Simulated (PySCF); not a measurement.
**cis-Mo(C2H4)2(CO)4: 2 charge schemes on one density**

Compound: cis-Mo(C2H4)2(CO)4, C8H8MoO4 (singlet state).
Cartesian coordinates in Å at the PBE0-D3(BJ)/def2-SVP level; atoms count from 1:
```xyz
21
C8H8MoO4 angstrom
Mo    -0.4381    0.0014   -0.4253
C     -0.2765   -0.6637    1.8874
C     -0.5218    0.6925    1.8966
H     -1.0860   -1.3741    2.0707
H      0.7377   -1.0459    2.0333
H      0.2928    1.4041    2.0506
H     -1.5278    1.0798    2.0758
C     -0.4216    0.0194   -2.4080
O     -0.4229    0.0292   -3.5581
C      1.8764    0.6609   -0.2613
C      1.8824   -0.6940   -0.5136
H      2.0597    1.3748   -1.0676
H      2.0244    1.0389    0.7541
H      2.0382   -1.4106    0.2963
H      2.0591   -1.0738   -1.5228
C     -2.4209   -0.0113   -0.4090
O     -3.5710   -0.0190   -0.4101
C     -0.5699    2.0328   -0.5390
O     -0.6815    3.1672   -0.6408
C     -0.5566   -2.0296   -0.5621
O     -0.6627   -3.1632   -0.6768
```

Density: PBE0/pcSseg-1 (def2-TZVP on Mo) (PySCF); schemes: Mulliken and ESP-fitted. Geometry: PBE0-D3(BJ)/def2-SVP; no solvent, vibrations or thermal averaging. Atoms past krypton carry effective core potentials; spin–orbit coupling is left out.

**Question.** Tabulate the Mulliken and ESP-fitted charges.

**Answer.** In e:

```csv
atom,environment,Mulliken,ESP-fitted
Mo1,molybdenum bonded to 8 C,-1.227,+0.921
C2,"carbon bonded to C, Mo and 2 H",-0.163,-0.390
C3,"carbon bonded to C, Mo and 2 H",-0.160,-0.259
H4,hydrogen on C2,+0.181,+0.153
H5,hydrogen on C2,+0.163,+0.156
H6,hydrogen on C3,+0.166,+0.112
H7,hydrogen on C3,+0.180,+0.133
C8,carbon bonded to Mo and O,+0.354,-0.005
O9,oxygen bonded to C,-0.251,-0.204
C10,"carbon bonded to C, Mo and 2 H",-0.163,-0.393
C11,"carbon bonded to C, Mo and 2 H",-0.160,-0.251
H12,hydrogen on C10,+0.181,+0.155
H13,hydrogen on C10,+0.163,+0.157
H14,hydrogen on C11,+0.166,+0.110
H15,hydrogen on C11,+0.180,+0.129
C16,carbon bonded to Mo and O,+0.354,-0.008
O17,oxygen bonded to C,-0.251,-0.203
C18,carbon bonded to Mo and O,+0.375,+0.024
O19,oxygen bonded to C,-0.232,-0.182
C20,carbon bonded to Mo and O,+0.375,+0.029
O21,oxygen bonded to C,-0.231,-0.184
```

Mean size of the charges over all atoms: Mulliken 0.270 e, ESP-fitted 0.198 e. Each set sums to the total charge, 0, to within 0.001 e. The ESP scheme fits charges at the nuclei, held to the total charge, to the electrostatic potential on points at 1.4 to 2.0 times the van der Waals radii.

Lowest charge. The schemes don't all agree: Mulliken Mo1 (-1.227); ESP-fitted C10 (-0.393).

Highest charge. The schemes don't all agree: Mulliken C18 and C20 (+0.375); ESP-fitted Mo1 (+0.921).

**Question.** How many electrons does the Mulliken scheme count on C16?

**Answer.** Z − q = 6 − (+0.354) = 5.646.

**Question.** Sum the charges by element, for elements with more than one atom.

**Answer.** 
```
element  atoms  Mulliken  ESP-fitted
      C      8    +0.811      -1.253
      H      8    +1.381      +1.105
      O      4    -0.964      -0.773
```

The PBE0/pcSseg-1 Mo:def2-TZVP NMR shielding run behind this (21 atoms in its input) needed 44 s on 2 threads of AMD EPYC 9R45, with a peak memory of 2.4 GiB. The host was shared with other jobs.
